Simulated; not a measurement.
# Which is lower?

The two ends of one reaction step of C2H7BO2, closed shell (PBE0-D4/def2-TZVP).

A:

| atom | x (Å) | y (Å) | z (Å) |
| --- | --- | --- | --- |
| B1 | 0.3711 | -0.1629 | -0.7761 |
| O2 | 1.0588 | -0.4963 | -1.9059 |
| O3 | 0.8777 | -0.6277 | 0.4068 |
| C4 | 0.2571 | -0.3493 | 1.6400 |
| H5 | 0.2228 | 0.7264 | 1.8385 |
| C6 | -0.9266 | 0.7116 | -0.8878 |
| H7 | 1.8324 | -1.0304 | -1.7015 |
| H8 | 0.8422 | -0.8297 | 2.4249 |
| H9 | -0.7634 | -0.7432 | 1.6743 |
| H10 | -1.1505 | 0.9671 | -1.9235 |
| H11 | -1.7943 | 0.1916 | -0.4689 |
| H12 | -0.8272 | 1.6429 | -0.3207 |

B:

B1  (-0.150, -0.121, -0.017)
O2  (1.493, 0.113, -0.702)
O3  (-0.164, -1.482, 0.287)
C4  (0.016, -0.585, 1.435)
H5  (2.019, 0.631, -0.083)
C6  (-1.100, 0.733, -0.921)
H7  (1.797, -0.803, -0.632)
H8  (0.978, -0.711, 1.934)
H9  (-0.821, -0.607, 2.129)
H10  (-1.108, 0.380, -1.956)
H11  (-2.123, 0.658, -0.541)
H12  (-0.836, 1.794, -0.933)
(Å)

Computed with an electronic-structure code (basis: def2-TZVPP); correlated methods freeze the cores. B3LYP uses VWN-RPA correlation.

Problem. Which structure is lower at CCSD(T), and by how much? (An estimate is asked for; the value comes from the calculation.)

Solution. The calculation gives: A, by 65.44 kcal/mol (electronic energy, against the other). By their contacts, A is C₂H₇BO₂ ([CH3][O][B]([CH3])[OH]) and B is C₂H₇BO₂ ([CH3][B]1([OH2])[CH2][O]1).

All methods give the same order:

| method | E(B) − E(A) (kcal/mol) |
| --- | --- |
| SPW92 | 61.27 |
| PBE-D4 | 61.16 |
| BLYP-D4 | 65.22 |
| r2SCAN-D4 | 64.44 |
| B97M-V | 65.33 |
| PBE0-D4 | 64.10 |
| B3LYP-D4 | 67.44 |
| r2SCAN0-D4 | 66.25 |
| BHLYP-D4 | 71.22 |
| CAM-B3LYP-D4 | 68.30 |
| wB97X-V | 65.45 |
| wB97M-V | 64.68 |
| B2PLYP | 67.01 |
| PBE-QIDH | 65.66 |
| RPA on PBE | 64.28 |
| HF | 77.01 |
| MP2 | 64.48 |
| CCSD | 67.17 |
| CCSD(T) | 65.44 |

No T1 diagnostic of these runs exceeds 0.012.

Labels in which every atom is bracketed show which atoms are joined, not bond orders.

For scale, one of the runs: CCSD(T)/def2-TZVPP, 253 basis functions, launched by `dft run in.yaml --threads 4 --pin off --events-out ev --progress --plain --max-ram 9574MiB`. Hardware: 4 CPU threads of an Arm Neoverse V2, shared host. Wall time 2.5 min; peak host memory 6 GiB.
